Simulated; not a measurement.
Input (B3LYP-D3(BJ)/def2-TZVP):

Input:
```yaml
crystal:
  periodic: [false, false, false]
  atoms:
    - {symbol: I, position_ang: [0.75339566, -0.00586519, 0.02022782]}
    - {symbol: H, position_ang: [-0.80940382, -0.00036911, 0.00122447]}
basis:
  gaussian:
    orbitals: def2-TZVP
hamiltonian:
  xc: b3lyp
  dispersion: d3bj
magnetization: {spin_polarized: true, initial_magnetization: 2}
relax: {f_tol: 0.002, max_steps: 150}
```

End of the output:

```
integrals: 0.01 GiB planned
455 factors; their error is unknown
mean field: 0.14 GiB planned
mean field -8116.57527711 eV, -298.2786398213 hartree, gradient 2.4e-5 eV, S^2 2.004617; 0 other end points of the search recorded, 0 dependent functions left out
the calculation of the forces begins
reference -8116.57544421 eV, -298.2786459621 hartree; 14, 12 occupied and 42, 44 virtual orbitals, 455 factors
relax step   4: F+E_penalty+E_count = -8116.60899909 eV  Δ(F+E_penalty+E_count) = -3.873e-2 eV  max|allowed force component| = 2.414e-1 eV/Å  Δτ_max = 0.0607 Å  (34 SCF iters, accepted)
these checks for a lower state are left out or cut short: starts, cluster_reference, orbital_swaps, neighbouring_geometries, increment
integrals: 0.01 GiB planned
455 factors; their error is unknown
mean field: 0.14 GiB planned
mean field evaluation 64: about -8116.6213 eV, gradient 4.3e-6 eV
mean field -8116.62130614 eV, -298.2803313572 hartree, gradient 1.9e-7 eV, S^2 2.003747; 0 other end points of the search recorded, 0 dependent functions left out
the calculation of the forces begins
reference -8116.62147725 eV, -298.2803376453 hartree; 14, 12 occupied and 42, 44 virtual orbitals, 455 factors
relax step   5: F+E_penalty+E_count = -8116.65155808 eV  Δ(F+E_penalty+E_count) = -4.256e-2 eV  max|allowed force component| = 2.710e-2 eV/Å  Δτ_max = 0.2000 Å  (48 SCF iters, accepted)
these checks for a lower state are left out or cut short: starts, cluster_reference, orbital_swaps, neighbouring_geometries, increment
integrals: 0.01 GiB planned
455 factors; their error is unknown
mean field: 0.14 GiB planned
mean field -8116.62669945 eV, -298.2805295575 hartree, gradient 8.4e-6 eV, S^2 2.003297; 0 other end points of the search recorded, 0 dependent functions left out
the calculation of the forces begins
reference -8116.62687272 eV, -298.2805359252 hartree; 14, 12 occupied and 42, 44 virtual orbitals, 455 factors
relax step   6: F+E_penalty+E_count = -8116.65365416 eV  Δ(F+E_penalty+E_count) = -2.096e-3 eV  max|allowed force component| = 3.414e-3 eV/Å  Δτ_max = 0.1094 Å  (41 SCF iters, accepted)
these checks for a lower state are left out or cut short: starts, cluster_reference, orbital_swaps, neighbouring_geometries, increment
integrals: 0.01 GiB planned
455 factors; their error is unknown
mean field: 0.14 GiB planned
mean field -8116.62618388 eV, -298.2805106106 hartree, gradient 5.0e-6 eV, S^2 2.003363; 0 other end points of the search recorded, 0 dependent functions left out
the calculation of the forces begins
reference -8116.62635681 eV, -298.2805169659 hartree; 14, 12 occupied and 42, 44 virtual orbitals, 455 factors
relax step   7: F+E_penalty+E_count = -8116.65371829 eV  Δ(F+E_penalty+E_count) = -6.413e-5 eV  max|allowed force component| = 1.649e-4 eV/Å  Δτ_max = 0.0176 Å  (41 SCF iters, accepted)
integrals: 0.01 GiB planned
455 factors; their error is unknown
mean field: 0.14 GiB planned
mean field evaluation 96: about -8116.6262 eV, gradient 2.6e-4 eV
mean field evaluation 128: about -8116.6321 eV, gradient 3.0e-4 eV
mean field evaluation 160: about -8116.4821 eV, gradient 3.9e0 eV
mean field -8116.62618388 eV, -298.2805106106 hartree, gradient 2.3e-7 eV, S^2 2.003363; 7 other end points of the search recorded, 0 dependent functions left out
the calculation of the forces begins
reference -8116.62635681 eV, -298.2805169659 hartree; 14, 12 occupied and 42, 44 virtual orbitals, 455 factors
Total energy: -8116.65389122 eV, -298.2815288368 hartree
Atom 0 at     1.504388    -0.008506     0.029360 Å, force    -0.000165     0.000001    -0.000002 eV/Å
Atom 1 at    -1.560397     0.002272    -0.007907 Å, force     0.000165    -0.000001     0.000002 eV/Å
Dipole moment:     0.068826    -0.000242     0.000837 e Å
```
